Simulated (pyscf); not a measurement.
## Concerted two-bond exchange: H₃C–CH₂–O–La(OH)–OH -> HO–CH₂–CH₂–La(OH)–OH

Gas phase, singlet surface, charge 0. Bonds broken: La1–O2, C4–H9. Bonds formed: La1–C4, O2–H9. Optimised with ωB97X-D3(BJ)/def2-SVP in PySCF.

Transition state (Å):

```xyz
13

La     0.7196     0.3493     0.0343
O     -1.5672     1.1840     0.1844
C     -1.9626     0.0707     1.0383
C     -1.6772    -1.0660     0.0441
O      1.9050     1.0677    -1.6436
O      1.7119    -0.1116     1.9175
H     -3.0144     0.1807     1.3458
H     -1.3538     0.0421     1.9665
H     -1.5551     0.2473    -0.6008
H     -1.0126    -1.8718     0.4187
H     -2.5811    -1.5532    -0.3471
H      2.4929     1.4082    -2.3189
H      2.2301    -0.2634     2.7087
```

One imaginary mode, 1648i cm⁻¹; descent along it reached the two sides named.

| bond | change | reactant side (Å) | saddle | product side |
|---|---|---|---|---|
| La1–O2 | breaks | 2.200 | 2.439 | 2.510 |
| C4–H9 | breaks | 1.103 | 1.468 | 3.3 |
| La1–C4 | forms | 4.3 | 2.8 | 2.597 |
| O2–H9 | forms | 2.7 | 1.222 | 0.963 |

Electronic energies relative to the reactant's lowest minimum found (kcal/mol):

```json
[
 {"level": "ωB97X-D3(BJ)/def2-TZVP", "barrier": "57.5", "reaction energy": "+26.8", "reverse barrier": "30.6"},
 {"level": "PBE/def2-TZVP", "barrier": "55.8", "reaction energy": "+29.3", "reverse barrier": "26.5"},
 {"level": "r²SCAN/def2-TZVP", "barrier": "58.0", "reaction energy": "+29.6", "reverse barrier": "28.3"},
 {"level": "B3LYP-D3(BJ)/def2-TZVP", "barrier": "62.5", "reaction energy": "+30.1", "reverse barrier": "32.4"},
 {"level": "PBE0-D3(BJ)/def2-TZVP", "barrier": "58.7", "reaction energy": "+28.9", "reverse barrier": "29.8"},
 {"level": "M06-2X/def2-TZVP", "barrier": "60.0", "reaction energy": "+27.4", "reverse barrier": "32.6"},
 {"level": "ωB97M-D3(BJ)/def2-TZVP", "barrier": "61.0", "reaction energy": "+29.4", "reverse barrier": "31.6"},
 {"level": "HF/def2-TZVP", "barrier": "79.4", "reaction energy": "+33.6", "reverse barrier": "45.8"}
]
```

With ωB97M-D3(BJ)/def2-TZVP energies and thermal terms (ideal gas, 1 atm, RRHO with modes under 100 cm⁻¹ raised to 100, one conformer, R ln 2 for chiral ones without a mode under 150 cm⁻¹), in kcal/mol:

```json
[
 {"T (K)": "298", "ΔH‡": "57.3", "ΔG‡": "58.4", "ΔH": "+28.3", "ΔG": "+28.3"},
 {"T (K)": "600", "ΔH‡": "57.1", "ΔG‡": "59.7", "ΔH": "+29.0", "ΔG": "+28.1"},
 {"T (K)": "900", "ΔH‡": "57.0", "ΔG‡": "61.0", "ΔH": "+29.4", "ΔG": "+27.5"},
 {"T (K)": "1200", "ΔH‡": "56.7", "ΔG‡": "62.3", "ΔH": "+29.6", "ΔG": "+26.9"}
]
```

What is counted as broken (La–O) persists as a longer dative contact inside the product, which is a single molecule. At the saddle there is also a short H–La contact that neither side keeps. HO–CH₂–CH₂–La(OH)–OH is closed into a ring by this dative La–O contact, which also holds the carbon next to O near La. The reactant structure keeps one soft imaginary mode, 25i cm⁻¹, so it is not quite a true minimum. This is the saddle that the search found; another between the same sides may lie lower. Elements past Kr carry the def2 core potentials, without spin-orbit coupling.
